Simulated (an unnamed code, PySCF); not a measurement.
C3H5ClOSi. Atoms are numbered in the order given.

```xyz
11

Cl    -1.9451    -0.7399     0.6610
Si    -0.3663    -0.2802    -0.6250
C      1.2660    -0.9537    -0.1375
C      2.0336     0.0969     0.2462
O      1.6066     1.3696     0.1889
C      0.2781     1.5005    -0.3723
H     -0.8867    -0.5561    -1.9903
H      1.6477    -1.9725    -0.0598
H      3.0562     0.0391     0.6383
H     -0.3171     2.1180     0.3182
H      0.3751     2.0535    -1.3226
```

Geometry: r2SCAN-D4/def2-SVP. The structure was generated by enumeration; whether it is a known compound was not checked. The values are those of a single conformer.

Vertical ionisation energy (IE) and electron affinity (EA) in eV. Rows of orbital energies are one-electron estimates. Where ΔSCF, EOM or ADC give a negative EA the extra electron is unbound and the value depends on the basis.

```
level                                                                  IE     EA
-------------------------------------------------------------------  ----  -----
−ε(HOMO), −ε(LUMO), B3LYP/def2-TZVP (PySCF)                          6.87   0.63
−ε(HOMO), −ε(LUMO), PBE/def2-TZVP (PySCF)                            5.93   1.38
ΔSCF, PBE0/def2-SVPD (unnamed code), final states of multiplicity 2 and 2  9.18  -1.11
ΔSCF, PBE/def2-SVPD (unnamed code), final states of multiplicity 2 and 2   9.05  -0.96
```

**Question.** What vertical singlet–triplet gap does ΔSCF give with PBE0/def2-SVPD (unnamed code) and with PBE/def2-SVPD (unnamed code)? (The exact figures need the calculation; the answer reports its results.)

**Answer.** 3.97 and 4.00 eV (triplet above singlet where positive).
